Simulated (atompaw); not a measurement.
## Au PAW (atompaw): all-electron and pseudo phase curves

atompaw 4.2.0.5 input, output lines left out:

```
Au 79
GGA-PBE scalarrelativistic loggrid 2001 logderivrange -11 5 401
6 6 5 4 0 0
6 0 0
6 1 0
0 0 0
c
c
c
c
v
v
c
c
c
v
v
c
c
v
c
2
1.90 1.65 1.30 1.20
n
n
y
-0.05
n
custom polynom gramschmidtortho sinc
3 0 ultrasoft
1.05
1.65
1.90
1.90
1.90
1.70
```

The phase is arctan(r·u′/u) with u = r·R(r), unwrapped; energies in Ry, scanned from -11 to 5 Ry. A pole is an energy at which the radial function vanishes at the test radius. The pseudo phase is shifted by a multiple of π to meet the all-electron one at the reference energy, and phase errors are pseudo minus all-electron; the curves can meet again beyond the range given. Levels narrower than the energy grid can be missing from the lists of poles.

For each channel, where are the poles, and over which energies does the pseudopotential scatter like the atom?

| channel | radius (bohr) | reference energy (Ry) | poles, all-electron | poles, pseudo | unbroken range about the reference energy with phases within 0.05 rad | phase error 1 Ry above the reference energy (rad) |
| --- | --- | --- | --- | --- | --- | --- |
| s | 1.91 | -0.97 | -8.44 | -8.44 | the whole range | -0.005 |
| p | 1.91 | -0.49 | -4.59 | -4.59 | below 2.1 | -0.001 |
| d | 1.91 | -1.13 | 0.37 | 0.37 | the whole range | -0.000 |

Phases in the p channel:

```csv
E (Ry),all-electron,pseudo
-11.00,1.389,1.389
-10.76,1.386,1.385
-10.52,1.383,1.382
-10.28,1.379,1.379
-10.04,1.376,1.375
-9.80,1.372,1.371
-9.56,1.368,1.367
-9.32,1.363,1.363
-9.08,1.359,1.358
-8.84,1.353,1.353
-8.60,1.347,1.347
-8.36,1.341,1.340
-8.12,1.333,1.333
-7.88,1.325,1.324
-7.64,1.315,1.314
-7.40,1.304,1.303
-7.16,1.290,1.289
-6.92,1.272,1.271
-6.68,1.250,1.249
-6.44,1.218,1.217
-6.20,1.172,1.171
-5.96,1.094,1.092
-5.72,0.932,0.931
-5.48,0.456,0.454
-5.24,-0.752,-0.752
-5.00,-1.322,-1.322
-4.76,-1.506,-1.506
-4.52,-1.593,-1.593
-4.28,-1.644,-1.644
-4.04,-1.679,-1.680
-3.80,-1.706,-1.707
-3.56,-1.728,-1.729
-3.32,-1.747,-1.748
-3.08,-1.764,-1.764
-2.84,-1.780,-1.781
-2.60,-1.796,-1.796
-2.36,-1.811,-1.812
-2.12,-1.827,-1.827
-1.88,-1.844,-1.844
-1.64,-1.861,-1.861
-1.40,-1.880,-1.880
-1.16,-1.900,-1.901
-0.92,-1.923,-1.923
-0.68,-1.949,-1.949
-0.44,-1.978,-1.978
-0.20,-2.011,-2.011
0.04,-2.050,-2.050
0.28,-2.097,-2.097
0.52,-2.153,-2.155
0.76,-2.223,-2.225
1.00,-2.310,-2.315
1.24,-2.421,-2.430
1.48,-2.563,-2.579
1.72,-2.744,-2.771
1.96,-2.965,-3.007
2.20,-3.214,-3.271
2.44,-3.464,-3.532
2.68,-3.688,-3.759
2.92,-3.873,-3.941
3.16,-4.018,-4.083
3.40,-4.132,-4.192
3.64,-4.221,-4.278
3.88,-4.291,-4.346
4.12,-4.348,-4.401
4.36,-4.395,-4.447
4.60,-4.434,-4.485
4.84,-4.468,-4.518
```

Time and hardware: the atompaw run behind this needed 12 s of wall time on one thread (processor not recorded).
